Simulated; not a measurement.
Born–Oppenheimer molecular dynamics of CH$_{6}$OSSi$_{2}$ (11 atoms, charge 0, multiplicity 1). It starts at the highest image of a converged band. Of that band: The profile has 2 maxima (images 2, 6) with wells between them (image 4): this band takes more than one step, which may be the mechanism or a detour left from its start path. Neighbouring images differ by up to 1.3 eV, so the band resolves the path poorly. A vibrational analysis at the climbing image gives one clearly imaginary mode, 740i cm⁻¹: a first-order saddle point.

Theory: RKS PBE-D4/def2-SVP.

```yaml
ensemble: NVE (velocity Verlet)
time_step: 0.5 fs
steps_asked: 200
starting_velocities_drawn_for: 300 K
seed: 6436
```

Frames 5 fs apart, positions in Å, forces in eV/Å.

Velocities at 30.0 fs (Å/ps):

```
S -0.41 3.26 -2.27
C 0.46 5.13 -0.91
O -1.00 -3.71 5.13
Si 1.93 -2.03 -1.81
Si -2.14 0.94 -0.20
H 11.93 -12.16 5.21
H 11.15 -30.91 4.96
H -8.55 -0.91 17.64
H 7.84 2.64 -1.49
H -3.27 -8.65 8.84
H 10.15 -25.41 22.30
```

```xyz
11
Properties=species:S:1:pos:R:3:forces:R:3 time_fs=30.0 energy_less_start_eV=0.076 T=235
S -0.379 2.672 -0.497 -0.79 0.89 -1.08
C 0.323 1.265 -0.230 0.54 -1.37 -0.08
O 0.251 -0.449 1.756 -0.19 -1.09 1.94
Si -0.416 -1.573 0.739 -0.17 -0.24 0.45
Si 0.385 -0.393 -1.144 -0.31 0.25 -0.38
H -0.153 3.469 0.624 0.19 -0.09 0.39
H 0.507 0.348 1.270 0.49 1.36 -0.70
H 0.221 -2.899 1.073 -0.06 -0.11 -0.36
H -1.903 -1.734 1.011 0.08 0.04 -0.38
H 1.857 -0.715 -1.097 0.02 0.04 -0.17
H -0.197 -0.705 -2.537 0.20 0.32 0.37
11
Properties=species:S:1:pos:R:3:forces:R:3 time_fs=35.0 energy_less_start_eV=0.091 T=222
S -0.384 2.691 -0.511 -0.24 0.74 0.03
C 0.330 1.275 -0.236 0.38 -1.51 -0.28
O 0.245 -0.474 1.794 0.71 1.19 -0.01
Si -0.407 -1.584 0.733 0.20 0.08 0.82
Si 0.374 -0.387 -1.145 0.42 0.25 0.83
H -0.081 3.402 0.676 -0.13 -0.07 -0.29
H 0.610 0.337 1.231 -0.60 -0.78 0.76
H 0.175 -2.921 1.113 0.02 -0.18 -0.47
H -1.876 -1.718 0.961 -0.37 0.00 -0.32
H 1.840 -0.750 -1.073 0.00 0.13 -0.14
H -0.148 -0.801 -2.443 -0.38 0.15 -0.94
11
Properties=species:S:1:pos:R:3:forces:R:3 time_fs=40.0 energy_less_start_eV=-0.017 T=314
S -0.390 2.716 -0.526 0.43 -0.61 0.35
C 0.345 1.258 -0.248 -0.23 -0.14 -0.45
O 0.246 -0.489 1.837 -0.21 -0.75 0.56
Si -0.397 -1.594 0.733 -0.26 0.25 0.79
Si 0.366 -0.379 -1.141 0.06 -0.30 -0.56
H -0.033 3.328 0.678 -0.20 0.24 -0.23
H 0.623 0.252 1.302 0.09 0.63 -0.12
H 0.134 -2.977 1.047 0.03 0.07 -0.34
H -1.913 -1.700 0.837 0.20 0.05 -0.13
H 1.825 -0.757 -1.081 0.09 0.12 -0.11
H -0.164 -0.847 -2.505 0.02 0.44 0.23
11
Properties=species:S:1:pos:R:3:forces:R:3 time_fs=45.0 energy_less_start_eV=-0.020 T=317
S -0.394 2.736 -0.538 0.64 -1.70 -0.11
C 0.355 1.237 -0.268 -0.60 1.10 -0.06
O 0.246 -0.513 1.887 0.08 -0.17 -0.38
Si -0.388 -1.602 0.739 -0.25 0.74 0.45
Si 0.359 -0.374 -1.140 0.12 -0.61 -1.07
H -0.025 3.312 0.640 -0.02 0.47 0.33
H 0.635 0.279 1.363 -0.49 -0.51 0.29
H 0.101 -3.021 0.903 0.10 0.14 -0.05
H -1.914 -1.671 0.684 0.30 0.03 0.16
H 1.828 -0.735 -1.117 0.04 0.11 -0.09
H -0.185 -0.797 -2.537 0.10 0.39 0.53
11
Properties=species:S:1:pos:R:3:forces:R:3 time_fs=50.0 energy_less_start_eV=-0.025 T=321
S -0.392 2.744 -0.551 0.91 -1.57 0.49
C 0.354 1.237 -0.290 -0.72 1.57 0.26
O 0.243 -0.545 1.935 -0.19 -0.55 -0.40
Si -0.381 -1.604 0.750 0.31 0.95 -0.08
Si 0.353 -0.373 -1.148 0.73 -0.08 0.19
H -0.032 3.389 0.646 -0.17 -0.04 -0.35
H 0.582 0.273 1.436 -0.24 -0.32 0.05
H 0.090 -3.034 0.748 0.16 0.12 0.24
H -1.862 -1.635 0.568 -0.33 -0.03 0.37
H 1.838 -0.689 -1.174 -0.05 0.06 -0.07
H -0.198 -0.664 -2.478 -0.40 -0.10 -0.70
11
Properties=species:S:1:pos:R:3:forces:R:3 time_fs=55.0 energy_less_start_eV=-0.082 T=370
S -0.385 2.740 -0.561 0.37 -0.99 -0.15
C 0.339 1.267 -0.306 -0.37 0.66 0.49
O 0.238 -0.588 1.979 -0.26 -0.59 -0.33
Si -0.373 -1.598 0.759 -0.10 0.67 -0.60
Si 0.352 -0.374 -1.155 0.18 0.46 -0.33
H -0.070 3.468 0.594 0.02 -0.09 0.00
H 0.487 0.254 1.492 0.08 0.03 0.00
H 0.115 -3.018 0.647 0.12 0.09 0.40
H -1.865 -1.605 0.539 -0.06 -0.09 0.46
H 1.838 -0.629 -1.249 0.01 -0.01 -0.10
H -0.282 -0.543 -2.530 0.02 -0.14 0.16
11
Properties=species:S:1:pos:R:3:forces:R:3 time_fs=60.0 energy_less_start_eV=-0.043 T=337
S -0.374 2.730 -0.572 -0.51 0.40 -0.85
C 0.317 1.308 -0.312 0.41 -1.25 0.69
O 0.227 -0.640 2.019 0.15 0.84 -0.75
Si -0.365 -1.586 0.764 -0.50 0.27 -0.78
Si 0.353 -0.370 -1.165 -0.29 1.01 -0.53
H -0.106 3.529 0.542 0.14 -0.03 0.34
H 0.424 0.252 1.536 -0.01 -0.81 0.59
H 0.167 -2.983 0.637 0.04 -0.05 0.34
H -1.883 -1.596 0.613 0.24 -0.14 0.30
H 1.839 -0.572 -1.347 -0.03 -0.05 -0.06
H -0.366 -0.457 -2.558 0.35 -0.19 0.71
11
Properties=species:S:1:pos:R:3:forces:R:3 time_fs=65.0 energy_less_start_eV=-0.053 T=345
S -0.368 2.723 -0.588 -0.77 1.53 -0.41
C 0.303 1.325 -0.305 0.84 -2.06 0.60
O 0.217 -0.689 2.052 0.05 -0.22 0.18
Si -0.361 -1.573 0.762 -0.06 -0.29 -0.64
Si 0.353 -0.358 -1.178 0.23 1.20 0.83
H -0.114 3.574 0.550 0.02 -0.34 -0.19
H 0.382 0.192 1.659 0.35 0.75 -0.03
H 0.227 -2.955 0.706 -0.09 -0.04 0.14
H -1.858 -1.620 0.756 -0.16 -0.15 -0.03
H 1.831 -0.527 -1.456 -0.11 -0.09 0.07
H -0.389 -0.418 -2.456 -0.31 -0.29 -0.52
11
Properties=species:S:1:pos:R:3:forces:R:3 time_fs=70.0 energy_less_start_eV=-0.088 T=376
S -0.366 2.725 -0.608 -0.39 0.57 -0.26
C 0.305 1.305 -0.286 0.54 -0.81 0.50
O 0.209 -0.735 2.086 0.55 1.74 -0.22
Si -0.357 -1.561 0.755 -0.03 -0.54 -0.01
Si 0.353 -0.336 -1.186 -0.34 0.72 0.36
H -0.115 3.548 0.527 0.02 -0.21 -0.11
H 0.404 0.220 1.789 -0.11 -1.10 0.32
H 0.267 -2.936 0.806 -0.16 0.00 -0.16
H -1.858 -1.679 0.891 -0.01 -0.07 -0.36
H 1.804 -0.503 -1.550 0.04 -0.12 0.14
H -0.466 -0.443 -2.440 -0.10 -0.19 -0.20
11
Properties=species:S:1:pos:R:3:forces:R:3 time_fs=75.0 energy_less_start_eV=-0.019 T=316
S -0.368 2.732 -0.630 0.02 -1.08 -0.36
C 0.317 1.270 -0.257 0.10 1.05 0.25
O 0.207 -0.767 2.119 0.15 0.21 0.10
Si -0.354 -1.554 0.748 -0.08 -0.45 0.59
Si 0.350 -0.308 -1.191 -1.09 -0.21 -0.73
H -0.108 3.482 0.490 0.12 0.28 0.40
H 0.440 0.167 1.961 0.06 0.22 -0.23
H 0.274 -2.920 0.870 -0.07 -0.09 -0.35
H -1.859 -1.752 0.944 0.21 0.12 -0.50
H 1.782 -0.507 -1.610 0.05 -0.10 0.21
H -0.559 -0.511 -2.466 0.53 0.05 0.63
11
Properties=species:S:1:pos:R:3:forces:R:3 time_fs=80.0 energy_less_start_eV=0.016 T=285
S -0.369 2.731 -0.654 0.52 -1.21 0.81
C 0.332 1.253 -0.224 -0.15 1.86 -0.10
O 0.207 -0.795 2.154 0.03 0.28 -0.16
Si -0.351 -1.550 0.746 0.56 -0.18 0.73
Si 0.339 -0.281 -1.200 -0.37 -0.75 0.10
H -0.084 3.461 0.513 -0.15 0.03 -0.37
H 0.480 0.144 2.068 -0.11 -0.18 -0.33
H 0.263 -2.922 0.853 0.03 -0.08 -0.35
H -1.825 -1.800 0.883 -0.24 0.19 -0.32
H 1.769 -0.534 -1.621 -0.04 -0.03 0.25
H -0.552 -0.571 -2.376 -0.07 0.08 -0.26
11
Properties=species:S:1:pos:R:3:forces:R:3 time_fs=85.0 energy_less_start_eV=-0.003 T=302
S -0.367 2.721 -0.673 0.33 -0.89 0.67
C 0.344 1.272 -0.192 -0.02 1.14 -0.44
O 0.207 -0.821 2.186 0.13 0.88 -0.45
Si -0.344 -1.549 0.750 0.49 -0.16 0.36
Si 0.325 -0.261 -1.209 -0.03 -0.64 0.97
H -0.087 3.459 0.473 -0.15 0.24 -0.18
H 0.515 0.130 2.097 -0.42 -1.04 -0.28
H 0.257 -2.940 0.757 0.00 0.11 -0.15
H -1.833 -1.802 0.749 -0.05 0.25 -0.02
H 1.751 -0.569 -1.576 0.05 0.00 0.14
H -0.559 -0.614 -2.341 -0.33 0.11 -0.61
```

Of the whole run (100 fs, mean temperature of the second half 302 K): The conserved energy stayed within 0.12 meV per atom of its start (net change 0.019 meV per atom), so the integration is sound. A run of 0.1 ps of so small a system gives no equilibrium averages. The orbitals stay closed-shell, which can raise the energy where a bond breaks towards radicals; this wasn't checked here.

Run time: 8.3 min on 2 threads of Arm Neoverse V1, with other jobs on the host, peak memory 0.15 GiB.
